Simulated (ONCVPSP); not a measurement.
How hard is this zirconium (Zr) ONCV potential?

Zr (Z = 40), optimised norm-conserving Vanderbilt (ONCV), made with ONCVPSP 4.0.1 (PBE, scalar-relativistic). Core [Kr], reference 4d2 5s2. Waves: 5s: rc 2.95 bohr, ncon 4, nbas 8, qcut 2.2 1/bohr, 3 projectors, debl 3.5 Ha; p scattering state at 0.47 Ha: rc 3.10 bohr, ncon 3, nbas 6, qcut 2.2 1/bohr, 3 projectors, debl 1.2 Ha; 4d: rc 2.90 bohr, ncon 4, nbas 9, qcut 4.8 1/bohr, 1 projector. Local part: polynomial inside 2.60 bohr (lpopt 5, dvloc0 0 Ha). Core correction: Teter function, fcfact 2.5, rcfact 1.55.

In the p channel the program set the typed energies aside and used 0.050, 1.250, 2.450 Ha.

Question: For each optimised wave give the share of its norm inside rc, the residual kinetic energy above qcut (Ha) and the cutoffs (Ha) for errors of 10, 1, 0.1 and 0.01 mHa per electron.

Answer:

```csv
wave,norm inside rc,residual KE,10 mHa,1 mHa,0.1 mHa,0.01 mHa
5s,0.304,4.4e-04,1.3,2.2,4.9,15.7
s projector 2,0.196,4.3e-01,21.3,26.3,31.2,42.5
s projector 3,0.128,1.2e+00,15.4,24.5,36.2,49.8
p projector 1,0.329,2.1e-04,1.2,2.1,2.9,7.3
p projector 2,0.182,3.4e-02,2.9,8.4,18.5,40.4
p projector 3,0.163,1.6e-01,13.9,23.3,39.6,82.3
4d,0.763,9.2e-06,6.9,8.7,10.3,12.2
```

The occupied waves need 8.7 Ha and 10 Ha for 1 and 0.1 mHa. The cutoffs count occupied waves only; projector 2 of the s channel, the hardest unoccupied one, needs 26 Ha at the loose tolerance. Note: no bound ghost flagged; GHOST(+) flagged for p at 86.1 eV, s at 156.2 eV, p at 384.0 eV.

Run time: the ONCVPSP run behind this took 5.4 s (wall time) on one thread (processor not recorded).
